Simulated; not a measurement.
`C=C[CH2][Al]([Cl])[Cl]` + H₂Se → `[Cl][Al]([Cl])[SeH]` + `C=CC` at 400 K and 1 bar (ligand exchange at the Al–C bond).

Computed with an electronic-structure code on PBE0-D4/def2-TZVP structures; ΔE is electronic, products minus reactants. CBS: MP2 limit from def2 TZ/QZ plus the TZ coupled-cluster correction, frozen cores. For Se outer-core shells are correlated without core-valence functions, which leaves a few kJ/mol of doubt a bond. Scalar relativity is left out up to krypton. Each species was taken in one conformer, which may not be the lowest.

```
                 species  CCSD(T)/CBS energy (Eh)  H − E (kJ/mol)  S (J/(mol·K))
`C=C[CH2][Al]([Cl])[Cl]`              -1278.87133           229.5          420.2
                    H₂Se              -2401.89790            49.4          229.5
   `[Cl][Al]([Cl])[SeH]`              -3563.06769            58.7          378.1
                  `C=CC`               -117.74610           229.7          285.2
```

H − E and S are ideal-gas, rigid-rotor, harmonic terms from PBE0-D4/def2-TZVP, for one conformer and one mirror image of each species. 1 Eh = 2625.50 kJ/mol, R = 8.31446 J/(mol·K).

Question: By hand: ΔE, ΔH, ΔS and ΔG.

Answer: ΔE = (-3563.06769) + (-117.74610) − (-1278.87133) − (-2401.89790) = -0.04456 Eh = -117.0 kJ/mol. Δ(H − E) = 58.7 + 229.7 − 229.5 − 49.4 = 9.5, so ΔH = -107.5 kJ/mol. ΔS = 378.1 + 285.2 − 420.2 − 229.5 = 13.6 J/(mol·K). ΔG = -107.5 − 400 × (13.6)/1000 = -112.9 kJ/mol.

Question: By hand: the equilibrium constant, and the temperature at which ΔG would vanish if ΔH and ΔS stayed fixed.

Answer: log₁₀ K = −ΔG/(RT ln 10) = 14.7. ΔH and −TΔS have one sign here, so there is no such temperature.

The number of gas molecules stays the same, so ΔS is small and ΔH decides. A doubt of 5 kJ/mol in ΔE shifts log₁₀ K by 0.7 here. Other conformers and mirror images would add mixing entropy, several J/(mol·K) or more a flexible species. These are equilibria of isolated gas molecules and say nothing of rates. Largest T1 diagnostic: 0.010 (customary marks: 0.02 for closed shells, 0.045 for open ones).

Wall times of runs on species here (3 to 11 atoms): PBE0-D4/def2-TZVP relaxation (4 runs), 3.7 to 80 s each; PBE0-D4/def2-TZVP vibrational analysis (4 runs), 4.5 s to 5 min each. They ran on 2 to 4 threads of AMD EPYC 7R13 or Arm Neoverse V1 (where recorded). Some hosts were shared with other jobs. The program was a development build.
